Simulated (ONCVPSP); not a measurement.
What one change does to a pseudopotential (polonium (Po), ONCV)

```json
{"Element": "Po (Z = 84)", "Generator": "ONCVPSP 4.0.1", "Type": "optimised norm-conserving Vanderbilt (ONCV)", "Functional": "PBE", "Relativity": "scalar-relativistic", "Frozen core": "[Xe] 4f14", "Valence charge": "16", "Reference configuration": "5d10 6s2 6p2 (charge +2)", "Partial waves": "6s: rc 1.90 bohr, ncon 4, nbas 8, qcut 3.6 1/bohr, 2 projectors, debl 3.8 Ha; 6p: rc 1.85 bohr, ncon 3, nbas 7, qcut 5.3 1/bohr, 3 projectors, debl 2.8 Ha; 5d: rc 1.55 bohr, ncon 4, nbas 9, qcut 11.6 1/bohr, 2 projectors, debl 1.1 Ha", "Local potential": "polynomial inside 1.05 bohr (lpopt 5, dvloc0 3 Ha)", "Core correction": "none"}
```

In the d channel the program set the typed energies aside and used -1.892, 0.250 Ha.

Change: p: debl 4.8.

Cutoffs: the cutoffs (Ha) at which the residual kinetic energy of the hardest occupied pseudo-wave falls to 1 and 0.1 mHa per electron; they do not see the model core or the augmentation charge, which bear on the density cutoff. Errors are all-electron minus pseudo energies relative to the spin-unpolarised reference configuration.

How do hardness, ghosts and transferability respond?

The potential gets neither clearly harder nor softer (30 Ha and 43 Ha → 30 Ha and 43 Ha); the bound ghosts move from p, s to s; of the 4 tests that both files solve, the error grows in 1 and shrinks in 0 by more than 15 % and 0.3 meV (median size 12.7 → 12.9 meV).

```csv
quantity,base,changed
"cutoff, loose",30 Ha,30 Ha
"cutoff, tight",43 Ha,43 Ha
bound ghosts,"s, p",s
GHOST(+) flags under 300 eV,s at 150.0 eV,"p at 113.5 eV, s at 150.0 eV"
"error for 5d10 6s2 6p4, meV [ΔE -26.21 eV]",+16,+19
"error for 5d10 6s2 6p3, meV [ΔE -17.00 eV]",+10,+11
"error for 5d10 6s2 6p1, meV [ΔE 25.51 eV]",-12,-11
"error for 5d10 6s0 6p6, meV [ΔE -2.97 eV]",-14,-15
s: phases at 1.93 bohr within 0.05 rad from the reference energy up to (Ha; the scan ends near 5),4.0,4.0
p: phases at 1.88 bohr within 0.05 rad from the reference energy up to (Ha; the scan ends near 5),to the end of the scan,to the end of the scan
d: phases at 1.57 bohr within 0.05 rad from the reference energy up to (Ha; the scan ends near 5),to the end of the scan,to the end of the scan
```

 A true bound ghost makes a file unfit for plane-wave use even where its test errors are small: the radial tests pick states by their node count and pass the ghost by.

The phases are scanned on a grid, which can step over a narrow ghost, so a range of agreement may be shorter than given.

Time and hardware: two timed runs behind this took 4.7 s of wall time each, on one thread (processor not recorded).
